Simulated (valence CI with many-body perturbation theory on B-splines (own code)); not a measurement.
Ladder of approximations for No68+

Computed by valence CI with perturbative core correlation (CI+MBPT): six valence electrons over a frozen Dirac-Fock core [Ar] 3d10, radial functions for each j: 9 s, 9 p, 8 d, 6 f, 3 g, 1 h, with the one-electron correlation potential Σ1, the two-electron term Σ2, the three-electron term Σ3, Breit, model QED; selected CI, second order for the rest, scaled by the run's own slope (own B-spline code, finite nucleus).

No measured spectrum was set against this ion. As an estimate, large intervals hold to a few tenths of a per cent, small ones and those within an open d or f shell to about a per cent. Among the levels kept, up to 680 cm⁻¹ of a level comes from second order outside the variational space, and about a tenth of that is noise between levels of different J, which matters for small intervals.

Each rung adds one term. CI alone is the Dirac-Coulomb CI over the frozen core; QED comes last and gives the full result, which names the levels. Energies are above (4s^2 4p1/2^2 4p3/2^2) J=2 on the same rung, in Ry.

Levels are named by their leading jj configuration (3d3/2^4 stands for four electrons in 3d with j = 3/2), which in mixed levels can hold well under half, so a name can repeat and another be missing. Letters in brackets count levels of one name in rising energy.

```
                             Level  CI alone       Σ1       Σ2       Σ3    Breit      QED    Full
        (4s^2 4p1/2^2 4p3/2^2) J=0     1.036  +0.0001  -0.0108  -0.0036  +0.0140  +0.0001   1.035
    (4s^2 4p1/2^2 4p3/2 4d3/2) J=2    19.161  -0.0302  -0.0271  +0.0036  -0.0264  -0.0896  18.991
    (4s^2 4p1/2^2 4p3/2 4d3/2) J=0    19.501  -0.0300  -0.0281  +0.0036  -0.0093  -0.0901  19.348
    (4s^2 4p1/2^2 4p3/2 4d3/2) J=1    19.633  -0.0300  -0.0356  +0.0026  -0.0247  -0.0905  19.455
    (4s^2 4p1/2^2 4p3/2 4d3/2) J=3    19.666  -0.0300  -0.0291  +0.0016  -0.0393  -0.0897  19.480
    (4s^2 4p1/2^2 4p3/2 4d5/2) J=4    27.209  -0.0124  -0.0298  +0.0042  -0.1649  -0.0725  26.934
    (4s^2 4p1/2^2 4p3/2 4d5/2) J=2    27.780  -0.0123  -0.0556  +0.0028  -0.1552  -0.0731  27.487
    (4s^2 4p1/2^2 4p3/2 4d5/2) J=3    28.972  -0.0124  -0.0970  -0.0032  -0.1612  -0.0730  28.625
    (4s^2 4p1/2^2 4p3/2 4d5/2) J=1    29.414  -0.0123  -0.0816  -0.0055  -0.1428  -0.0732  29.099
        (4s^2 4p1/2^2 4d3/2^2) J=2    38.710  -0.0602  -0.0564  +0.0063  -0.0544  -0.1803  38.365
        (4s^2 4p1/2^2 4d3/2^2) J=0    39.807  -0.0599  -0.0673  +0.0023  -0.0341  -0.1802  39.468
          (4s^2 4p1/2 4p3/2^3) J=1    40.144  +0.0485  +0.0482  +0.0011  -0.4189  +0.0098  39.832
          (4s^2 4p1/2 4p3/2^3) J=2    40.623  +0.0482  +0.0430  -0.0006  -0.4292  +0.0092  40.294
    (4s^2 4p1/2^2 4d3/2 4d5/2) J=3    47.128  -0.0405  -0.0783  +0.0052  -0.1892  -0.1578  46.667
    (4s^2 4p1/2^2 4d3/2 4d5/2) J=4    47.360  -0.0372  -0.0644  +0.0044  -0.2067  -0.1481  46.908
    (4s^2 4p1/2^2 4d3/2 4d5/2) J=2    47.628  -0.0408  -0.0900  +0.0038  -0.1853  -0.1592  47.156
    (4s^2 4p1/2^2 4d3/2 4d5/2) J=1    47.956  -0.0423  -0.1032  +0.0033  -0.1653  -0.1636  47.485
    (4s^2 4p1/2^2 4p3/2 4f5/2) J=3    49.110  -0.0214  -0.0809  -0.0231  -0.2169  -0.0982  48.669
    (4s^2 4p1/2^2 4p3/2 4f5/2) J=2    49.503  -0.0206  -0.0808  -0.0264  -0.2145  -0.0962  49.065
    (4s^2 4p1/2^2 4p3/2 4f5/2) J=1    49.668  -0.0194  -0.0754  -0.0273  -0.2030  -0.0934  49.249
    (4s^2 4p1/2^2 4p3/2 4f5/2) J=4    50.163  -0.0225  -0.1025  -0.0285  -0.2402  -0.1043  49.665
    (4s^2 4p1/2^2 4p3/2 4f7/2) J=5    51.918  -0.0062  -0.0643  -0.0281  -0.3173  -0.0843  51.417
    (4s^2 4p1/2^2 4p3/2 4f7/2) J=3    51.929  -0.0065  -0.0689  -0.0278  -0.3000  -0.0844  51.441
    (4s^2 4p1/2^2 4p3/2 4f7/2) J=4    52.047  -0.0097  -0.0658  -0.0281  -0.2988  -0.0910  51.553
    (4s^2 4p1/2^2 4p3/2 4f7/2) J=2    52.811  -0.0071  -0.0730  -0.0337  -0.2865  -0.0866  52.324
          (4s 4p1/2^2 4p3/2^3) J=2    54.015  +0.0308  +0.0156  +0.0076  -0.1605  -0.2924  53.616
          (4s 4p1/2^2 4p3/2^3) J=1    55.490  +0.0299  -0.0177  +0.0050  -0.1772  -0.2745  55.056
        (4s^2 4p1/2^2 4d5/2^2) J=4    56.592  -0.0237  -0.1460  -0.0053  -0.3236  -0.1431  55.951
        (4s^2 4p1/2^2 4d5/2^2) J=2    56.796  -0.0240  -0.1393  -0.0026  -0.3054  -0.1448  56.180
        (4s^2 4p1/2^2 4d5/2^2) J=0    57.739  -0.0243  -0.1427  -0.0030  -0.2827  -0.1465  57.140
(4s^2 4p1/2 4p3/2^2 4d3/2) J=2 [a]    58.771  +0.0183  +0.0285  +0.0079  -0.4609  -0.0808  58.284
```

The middle columns are the shifts that each term adds.

(1) How does the ionisation energy move along the ladder, and which term matters most?

## Answers

(1) CI alone 5032.7, + Σ1 5034.4, + Σ2 5035.3, + Σ3 5034.6, + Breit 5029.7, + QED 5028.8 eV. The largest step is Breit, -4.9 eV. NIST lists 5030 ± 50 eV (theoretical).

Run time: the run behind this needed 12 min of wall time on one thread of Intel Xeon at 2.3 GHz. The host was shared with other jobs, which can slow a run.
